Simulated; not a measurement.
Reactions of `F[SiH](F)C#C[SiH3]`.

Isolated molecules relaxed with PBE0-D4/def2-TZVP; ΔE leaves out vibrations. CBS: MP2 limit from def2 TZ/QZ plus the TZ coupled-cluster correction, frozen cores. This one scheme is used for every species. Functionals use def2-TZVPP. def2 core potentials past Kr. For Ge, Sb outer-core shells are correlated without core-valence functions, which leaves a few kJ/mol of doubt a bond. Scalar relativity is left out up to krypton. One conformer a species, not always the lowest.

```
                                                                           reaction  CCSD(T)/CBS(def2) (kJ/mol)
              `F[SiH](F)C#C[SiH3]` + `O[SiH2]S` → `F[SiH](F)O[SiH2]S` + `C#C[SiH3]`                         -97
   `F[SiH](F)C#C[SiH3]` + `[NH2][SbH][OH]` → `[OH][SbH][NH][SiH3]` + `C#C[SiH](F)F`                         -27
          `F[SiH](F)C#C[SiH3]` + `[NH2][AlH2]` → `[AlH2][NH]C#C[SiH3]` + `F[SiH2]F`                          85
            `F[SiH](F)C#C[SiH3]` + `CO[SiH2]S` → `CO[SiH2]S[SiH](F)F` + `C#C[SiH3]`                         -33
`F[SiH](F)C#C[SiH3]` + `O[SiH](O)[SiH3]` → `O[SiH]([SiH3])O[SiH3]` + `C#C[SiH](F)F`                         -66
          `F[SiH](F)C#C[SiH3]` + `C[SiH](N)O` → `C[SiH](N)O[SiH3]` + `C#C[SiH](F)F`                         -71
  `F[SiH](F)C#C[SiH3]` + `F[SiH2][GeH3]` → `F[SiH2][SiH](F)F` + `[SiH3]C#[C][GeH3]`                           ?
                        `F[SiH](F)C#C[SiH3]` + `C=N` → `C=N[SiH](F)F` + `C#C[SiH3]`                           ?
                          `F[SiH](F)C#C[SiH3]` + `CF` → `FC[SiH](F)F` + `C#C[SiH3]`                           ?
                      `F[SiH](F)C#C[SiH3]` + `BNC` → `BN(C)[SiH3]` + `C#C[SiH](F)F`                          -1
```

Problem. Fill in the missing values. (Estimate.)

Solution. The calculation gave: `F[SiH](F)C#C[SiH3]` + `F[SiH2][GeH3]` → `F[SiH2][SiH](F)F` + `[SiH3]C#[C][GeH3]`: +57.9 kJ/mol; `F[SiH](F)C#C[SiH3]` + `C=N` → `C=N[SiH](F)F` + `C#C[SiH3]`: -14.2 kJ/mol; `F[SiH](F)C#C[SiH3]` + `CF` → `FC[SiH](F)F` + `C#C[SiH3]`: +59.7 kJ/mol.

Largest T1 diagnostic: 0.014, for `[NH2][SbH][OH]`.

Wall-clock times of runs on species here (5 to 14 atoms): PBE0-D4/def2-TZVPP single point (25 runs), 0.55 to 10 s each on 2 to 4 threads, plus one NVIDIA H100 GPU for 2 of the runs; PBE0-D4/def2-TZVP vibrational analysis (21 runs), 4.1 s to 3.8 min each on 2 to 4 threads, plus one NVIDIA H100 GPU for 3 of the runs. They ran on various AMD EPYC and Arm Neoverse processors (where recorded). Some hosts and some GPUs were shared with other jobs. The program was a development build.
